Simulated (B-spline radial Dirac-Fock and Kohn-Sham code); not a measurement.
# Conversion-electron coefficients: Ac, 162 keV

Z = 89 (actinium), transition energy 162 keV. Model: a Dirac-Hartree-Slater potential of the neutral atom with a Latter tail (no hole, which puts coefficients of high multipoles low close above an edge), finite nucleus with surface currents. Program: a radial finite-basis atomic code. Subshells that would emit electrons below 1 keV are left out.

Input of the calculation (task.json; shells as n, l, electrons):

```json
{"items": [{
  "Z": 89,
  "q": 0,
  "cfg": [[1, 0, 2], [2, 0, 2], [2, 1, 6], [3, 0, 2], [3, 1, 6], [3, 2, 10], [4, 0, 2], [4, 1, 6], [4, 2, 10], [4, 3, 14], [5, 0, 2], [5, 1, 6], [5, 2, 10], [6, 0, 2], [6, 1, 6], [6, 2, 1], [7, 0, 2]],
  "A": 227,
  "rrms": 5.6697,
  "do": "conversion",
  "gamma": [162.0],
  "edges": {"K": 106755.0, "L1": 19840.0, "L2": 19083.0, "L3": 15871.0, "M1": 5002.0, "M2": 4656.0, "M3": 3909.0, "M4": 3370.0, "M5": 3219.0, "N1": 1269.0, "N2": 1080.0, "N3": 890.0, "N4": 675.0, "N5": 639.0, "N6": 319.0, "N7": 319.0, "O1": 272.0, "O2": 215.0, "O3": 167.0, "O4": 80.0, "O5": 80.0}
}]}
```

Command: `python xray2_run.py task.json out`

| subshell | electron energy (keV) | E2 | E4 | M1 | M4 | M5 |
| --- | --- | --- | --- | --- | --- | --- |
| K | 55.25 | 0.226 | 0.823 | 3.50 | 67.8 | 132 |
| L1 | 142.16 | 0.0535 | 6.10 | 0.588 | 140 | 792 |
| L2 | 142.92 | 0.514 | 99.0 | 0.0703 | 33.0 | 225 |
| L3 | 146.13 | 0.296 | 42.1 | 0.00370 | 302 | 3160 |
| M1 | 157.00 | 0.0146 | 2.10 | 0.140 | 44.9 | 284 |
| M2 | 157.34 | 0.137 | 30.0 | 0.0186 | 10.6 | 77.7 |
| M3 | 158.09 | 0.0829 | 12.6 | 0.000996 | 101 | 1160 |
| M4 | 158.63 | 0.00116 | 2.24 | 4.77e-05 | 2.40 | 35.3 |
| M5 | 158.78 | 0.000658 | 1.77 | 2.86e-05 | 4.19 | 109 |
| total |  | 1.41 | 214 | 4.38 | 766 | 6590 |

Question: For a pure E2 transition, what fraction of decays emits a photon?

Answer: 1/(1 + α) = 0.416 with the total α = 1.41; the total includes the outer subshells that are not listed.
